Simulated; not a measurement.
A set of 12 reactions (atomization), with CCSD(T)/CBS values in kJ/mol:

| reaction | ΔE |
| --- | --- |
| `C[SiH](O)S` → C• + 6 H• + O• + S• + Si• | 3588.0 |
| `OC(O)(F)CF` → 2 C• + 2 F• + 4 H• + 2 O• | 3971.7 |
| `C=C[Si](Cl)(Cl)Cl` → 2 C• + 3 Cl• + 3 H• + Si• | 3450.8 |
| `OC(O)=S` → C• + 2 H• + 2 O• + S• | 2330.0 |
| `[SiH3]C=C=CI` → 3 C• + 5 H• + I• + Si• | 3648.9 |
| `OCC(O)CF` → 3 C• + F• + 7 H• + 2 O• | 5082.5 |
| `CC[SiH2]F` → 2 C• + F• + 7 H• + Si• | 4103.4 |
| `N[SiH](O)[SbH2]` → 6 H• + N• + O• + Sb• + Si• | 3162.1 |
| `ClC1=CC[SiH2]1` → 3 C• + Cl• + 5 H• + Si• | 3808.3 |
| `CBCCF` → B• + 3 C• + F• + 8 H• | 5000.6 |
| `[O][InH][F]`• → F• + H• + In• + O• | 937.7 |
| `CB1C[Se]1` → B• + 2 C• + 5 H• + Se• | 3416.7 |

Isolated molecules relaxed with PBE0-D4/def2-TZVP; ΔE leaves out vibrations. CCSD(T)/CBS adds triple-zeta CCSD(T) − MP2 to the extrapolated MP2 energy (def2 sets, frozen cores). Small cases extrapolate CCSD(T) itself. DFT in def2-TZVPP. B3LYP here is the variant with VWN-RPA as its local correlation; programs differ in this. No spin–orbit coupling; open shells (•) take unrestricted orbitals. Spin–orbit coupling would lower the free atoms: a little for B, C, Cl, F, O, S, Si; clearly for Se; strongly for I, In. def2 core potentials past Kr. Bonds to I, In, Sb, Se are less sure, by a few kJ/mol each and by 10 to 20 or more in all where they break to atoms, as the def2 sets lack core-valence functions. Scalar relativity is left out up to krypton. One conformer a species, not always the lowest.

(1) Give the mean, mean absolute and largest difference (level minus CCSD(T)/CBS, kJ/mol) for: PBE-D4, r2SCAN-D4, B3LYP-D4, ωB97M-V, B2PLYP, r2SCAN, MP2/def2-TZVPP, SCS-MP2/def2-TZVPP, CCSD/def2-TZVPP, HF/def2-QZVPP, MP2/def2-QZVPP, SCS-MP2/def2-QZVPP, HF/CBS(def2), MP2/CBS(def2). (Best estimate.)

The largest T1 diagnostic in the set is 0.018, for `[O][InH][F]`• (customary mark 0.045).

CCSD(T)/CBS is a level of theory with its own doubt, and the functionals carry their triple-zeta basis error, so these figures describe this set and don't rank the functionals.

Answers

(1) Computed: 
```
             level    mean  mean absolute  largest
            PBE-D4    78.0           78.0    136.7
         r2SCAN-D4    12.3           19.6     40.2
          B3LYP-D4   -10.9           17.0    -30.9
           ωB97M-V     8.6           12.0     30.5
            B2PLYP   -44.9           44.9    -65.5
            r2SCAN     7.6           18.2    -40.8
    MP2/def2-TZVPP   -28.5           34.3   -108.9
SCS-MP2/def2-TZVPP   -57.3           57.3    -88.5
   CCSD/def2-TZVPP  -155.7          155.7   -214.1
     HF/def2-QZVPP  -987.0          987.0  -1493.4
    MP2/def2-QZVPP    29.4           35.8     86.3
SCS-MP2/def2-QZVPP     6.9            9.8     22.1
      HF/CBS(def2)  -986.2          986.2  -1492.5
     MP2/CBS(def2)    69.4           69.4    134.2
```

Wall-clock times of runs on species here (4 to 13 atoms): PBE-D4/def2-TZVPP single point (12 runs), 0.8 to 8 s each on 2 to 4 threads, plus one NVIDIA H100 GPU for one of the runs; r2SCAN-D4/def2-TZVPP single point (12 runs), 1.4 to 20 s each on 2 to 4 threads, plus one NVIDIA H100 GPU for one of the runs; B97M-V/def2-TZVPP single point (10 runs), 2.6 to 31 s each on 2 to 4 threads; MP2/def2-QZVPP single point (10 runs), 5.5 to 33 s each on 2 to 4 threads, plus one NVIDIA H100 GPU for one of the runs; CCSD(T)/def2-QZVPP single point (2 runs), 17 to 43 s each on one NVIDIA H100 GPU, with 2 threads; PBE0-D4/def2-TZVP vibrational analysis (10 runs), 34 s to 3.3 min each on 2 to 4 threads, plus one NVIDIA H100 GPU for one of the runs. They ran on various AMD EPYC, Arm Neoverse and Intel Xeon processors (where recorded). Some hosts and some GPUs were shared, and the program was a development build.
